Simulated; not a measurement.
Coupled-cluster diagnostics for Ti(OtBu)Cl3 (C₄H₉Cl₃OTi).

Geometry of the singlet (PBE-D4/def2-SVP):

```xyz
18

Ti    2.2167    0.1208   -1.2742
O     0.6335   -0.2925   -0.7055
C    -0.4914   -0.1177    0.1869
C    -0.5641    1.3723    0.5420
C    -1.7344   -0.5829   -0.5774
C    -0.2156   -0.9838    1.4198
H    -1.4311    1.5649    1.2048
H     0.3579    1.6910    1.0677
H    -0.6750    1.9869   -0.3729
H    -1.8825    0.0269   -1.4902
H    -2.6323   -0.4792    0.0636
H    -1.6364   -1.6451   -0.8752
H     0.7383   -0.6823    1.8955
H    -0.1464   -2.0531    1.1387
H    -1.0333   -0.8664    2.1583
Cl    3.0214   -1.5241   -2.4959
Cl    3.4305    0.4702    0.5321
Cl    2.0443    1.9941   -2.4180
```

Correlated methods freeze 25 core orbitals; core or outer-core shells of Ti are correlated, in sets that lack core-valence functions.

Problem. Estimate the CCSD(T) correlation energy, the shares of MP2 and (T), T1 and the reference's ⟨S²⟩ for: charge 0, singlet, own geometry in def2-TZVP; and the rough time on 2 threads of AMD EPYC 7R13 on a shared host and a share (18 GiB) of an NVIDIA H100 80GB HBM3.

Solution. 
```tsv
state	basis	correlation (eV)	MP2 share (%)	(T) share (%)	T1	⟨S²⟩ (pure)	wall time
charge 0, singlet, own geometry	def2-TZVP	-55.624	91.8	4.9	0.020	0.00 (0.00)	25 s
```
Customary marks for T1 are 0.02 (closed shells), 0.045 (open shells) and about 0.05 (3d metals). T1 stays under 0.02 throughout.
